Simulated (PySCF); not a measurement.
# Curvature of the energy in the electron number along the 6p block, charge -1

Calculated with PySCF 2.14, in def2-TZVPPD with the def2 core potential (60 electrons), ECP: one orbital is emptied in steps, and each cell gives the departure of E from the straight line at half an electron, in eV (from a cubic fit). The exact functional gives zero.

```csv
species,orbital,LDA,PBE,r2SCAN,PBE0,BHandHLYP,LC-wPBE,UHF
Tl⁻,6p alpha,-0.56,-0.54,-0.49,-0.38,-0.25,0.08,0.08
Pb⁻,6p alpha,-0.67,-0.65,-0.60,-0.46,-0.28,0.07,0.12
Bi⁻,6p beta,-0.69,-0.66,-0.57,-0.45,-0.30,0.10,0.15
At⁻,6p beta,-0.82,-0.78,-0.71,-0.53,-0.31,0.08,0.22
```

Problem. Estimate the missing row, Po⁻.

Solution. The calculation gives LDA -0.73; PBE -0.70; r2SCAN -0.62; PBE0 -0.47; BHandHLYP -0.29; LC-wPBE 0.10; UHF 0.19.

Problem. How does the mean departure depend on the functional?

Solution. LDA -0.69 eV; PBE -0.66 eV; r2SCAN -0.60 eV; PBE0 -0.46 eV; BHandHLYP -0.29 eV; LC-wPBE 0.08 eV; UHF 0.15 eV. Semilocal functionals are convex (delocalisation error), Hartree-Fock is concave or straight, and exact exchange removes curvature roughly in proportion to its share, so among the functionals the range-separated hybrids usually come closest to zero.

At the full anion the orbital energy is positive in some cells, where the basis helps to hold the electron.

No spin-orbit coupling is included.

Cost: 28 of the runs behind this (PySCF) took 0.6 to 22 s of wall time each (median 7.3 s), on one thread of various Arm Neoverse and Intel Xeon processors. The hosts were shared with other jobs, which can slow a run.
